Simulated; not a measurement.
The numbers below are computed, except where a source is named.
All-electron atom: At16+ in [Xe] 4f14 5d1 (the NIST ground configuration).

Code: a radial shooting solver on a logarithmic mesh with Libxc functionals. Model: scalar-relativistic Kohn-Sham, LDA (Slater exchange, VWN5 correlation), spin-polarised, spherical densities, finite nucleus; open shells are filled with parallel spins first (spin-orbit coupling, left out, can overturn this in heavy ions); Fermi nuclear charge, rms radius 5.5391 fm.

Energy parts (eV):
total: -619452.82
kinetic: 707307.51
electron-nucleus: -1529455.47
Hartree: 213219.32
exchange-correlation: -10524.18

Orbitals (lengths in bohr, moments of r in powers of bohr; <r^-3> diverges for s and p1/2):
| orbital | occ. | eigenvalue (eV) | <r> | <r^2> | <1/r> | <r^-3> |
|---|---|---|---|---|---|---|
| 1s up | 1 | -96115.57 | 0.01530 | 0.0003257 | 107.1 | - |
| 1s down | 1 | -96115.56 | 0.01530 | 0.0003257 | 107.1 | - |
| 2s up | 1 | -17699.62 | 0.06435 | 0.004915 | 25.19 | - |
| 2s down | 1 | -17699.42 | 0.06435 | 0.004915 | 25.19 | - |
| 2p up | 3 | -15116.33 | 0.05884 | 0.004237 | 21.86 | 34150 |
| 2p down | 3 | -15116.16 | 0.05884 | 0.004237 | 21.86 | 34150 |
| 3s up | 1 | -4563.311 | 0.1660 | 0.03153 | 9.333 | - |
| 3s down | 1 | -4563.203 | 0.1660 | 0.03153 | 9.333 | - |
| 3p up | 3 | -3829.941 | 0.1685 | 0.03293 | 8.374 | 8038 |
| 3p down | 3 | -3829.828 | 0.1685 | 0.03293 | 8.374 | 8038 |
| 3d up | 5 | -3114.024 | 0.1527 | 0.02728 | 7.838 | 953.9 |
| 3d down | 5 | -3113.868 | 0.1527 | 0.02728 | 7.838 | 953.9 |
| 4s up | 1 | -1317.458 | 0.3628 | 0.1485 | 4.050 | - |
| 4s down | 1 | -1317.256 | 0.3628 | 0.1484 | 4.049 | - |
| 4p up | 3 | -1076.407 | 0.3874 | 0.1704 | 3.624 | 2034 |
| 4p down | 3 | -1076.200 | 0.3874 | 0.1704 | 3.624 | 2034 |
| 4d up | 5 | -807.6385 | 0.4041 | 0.1880 | 3.273 | 216.4 |
| 4d down | 5 | -807.3942 | 0.4040 | 0.1880 | 3.273 | 216.4 |
| 4f up | 7 | -513.1804 | 0.4105 | 0.1986 | 2.918 | 46.20 |
| 4f down | 7 | -512.8976 | 0.4102 | 0.1983 | 2.919 | 46.24 |
| 5s up | 1 | -488.2734 | 0.7541 | 0.6332 | 1.834 | - |
| 5s down | 1 | -487.1616 | 0.7533 | 0.6321 | 1.837 | - |
| 5p up | 3 | -411.7804 | 0.8288 | 0.7665 | 1.632 | 498.0 |
| 5p down | 3 | -410.5139 | 0.8281 | 0.7654 | 1.635 | 499.7 |
| 5d up | 1 | -321.6659 | 0.9339 | 0.9783 | 1.415 | 48.09 |
| 5d down | 0 | -320.2977 | 0.9336 | 0.9779 | 1.416 | 48.19 |

The highest occupied level is 5d up at -321.67 eV. Summed over all electrons, <r^2> = 13.39 bohr^2, which gives a Langevin (diamagnetic) susceptibility term of -10.6 x 10^-6 cm^3/mol. The density falls to 0.001 e/bohr^3 at r = 1.92 bohr.

Cost: the run behind this took 0.27 s on one thread (processor not recorded).
